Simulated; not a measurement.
`B[SiH](C)S` + H–F → `C[SiH](F)S` + BH₃ at 700 K and 1 bar (cleavage of the Si–B bond).

Gas-phase electronic energies from the program, PBE0-D4/def2-TZVP geometries. CCSD(T)/CBS is the MP2 limit (def2-TZVPP, def2-QZVPP) plus CCSD(T) − MP2 in def2-TZVPP, frozen cores. This one scheme is used for every species. Each species was taken in one conformer, which may not be the lowest.

```
     species  CCSD(T)/CBS energy (Eh)  H − E (kJ/mol)  S (J/(mol·K))
`B[SiH](C)S`               -753.91453           280.7          480.5
         H–F               -100.39570            45.2          198.5
`C[SiH](F)S`               -827.81979           222.8          433.8
         BH₃                -26.55200            96.5          225.0
```

H − E and S are ideal-gas, rigid-rotor, harmonic terms from PBE0-D4/def2-TZVP, for one conformer and one mirror image of each species. 1 Eh = 2625.50 kJ/mol, R = 8.31446 J/(mol·K).

Problem. By hand: ΔE, ΔH, ΔS and ΔG.

Solution. ΔE = (-827.81979) + (-26.55200) − (-753.91453) − (-100.39570) = -0.06156 Eh = -161.6 kJ/mol. Δ(H − E) = 222.8 + 96.5 − 280.7 − 45.2 = -6.6, so ΔH = -168.2 kJ/mol. ΔS = 433.8 + 225.0 − 480.5 − 198.5 = -20.2 J/(mol·K). ΔG = -168.2 − 700 × (-20.2)/1000 = -154.1 kJ/mol.

Problem. By hand: the equilibrium constant, and the temperature at which ΔG would vanish if ΔH and ΔS stayed fixed.

Solution. log₁₀ K = −ΔG/(RT ln 10) = 11.5. ΔG = 0 at ΔH/ΔS = 8327 K, far beyond where these terms or the molecules hold.

ΔH outweighs TΔS. A doubt of 5 kJ/mol in ΔE shifts log₁₀ K by 0.4 here. Other conformers and mirror images would add mixing entropy, several J/(mol·K) or more a flexible species. These are equilibria of isolated gas molecules and say nothing of rates. Largest T1 diagnostic: 0.011 (customary marks: 0.02 for closed shells, 0.045 for open ones).

Wall-clock times of runs on species here (2 to 11 atoms): PBE0-D4/def2-TZVPP single point (4 runs), 0.15 to 8.5 s each; CCSD(T)/def2-QZVPP single point (2 runs), 0.75 to 4.6 s each; PBE0-D4/def2-TZVP relaxation (4 runs), 0.76 s to 1.8 min each; CCSD(T)/def2-TZVPP single point (4 runs), 0.25 s to 13 min each; MP2/def2-QZVPP single point (2 runs), 16 to 56 s each; PBE0-D4/def2-TZVP vibrational analysis (4 runs), 1.2 s to 5.8 min each. They ran on 2 threads of Arm Neoverse N1 (where recorded). Some hosts were shared, and the program was a development build.
